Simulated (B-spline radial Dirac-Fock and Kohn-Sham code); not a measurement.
**Radiative decay of the M4 hole in Db**

System: neutral dubnium, configuration [Rn] 5f14 6d3 7s2 (predicted ground configuration).

Level of theory: independent-particle radiative and Coulomb Auger rates from relativistic LDA hole-state orbitals, with Dirac-Fock energies; an atomic code on a B-spline grid.

| line | multipole | energy (eV) | width (meV) | share (%) |
| --- | --- | --- | --- | --- |
| M4-N2 | E1 | 3346.0 | 17.4 | 3.96 |
| M4-N3 | E1 | 3847.3 | 1.24 | 0.281 |
| M4-N6 | E1 | 4729.7 | 366 | 83.2 |
| M4-O2 | E1 | 5002.5 | 4.41 | 1.00 |
| M4-O3 | E1 | 5135.5 | 0.318 | 0.0721 |
| M4-P2 | E1 | 5425.3 | 0.805 | 0.183 |
| M4-O6 | E1 | 5456.5 | 49.6 | 11.3 |

The listed lines hold 99.9 % of the radiative rate. The radiative width is 0.440 eV in the length form and 0.444 eV in the velocity form; the two differ because the transition energies are not eigenvalue differences of the potential that gave the orbitals.

Values without a named source are computed, but for edge energies of neutral atoms, which are taken from tables.
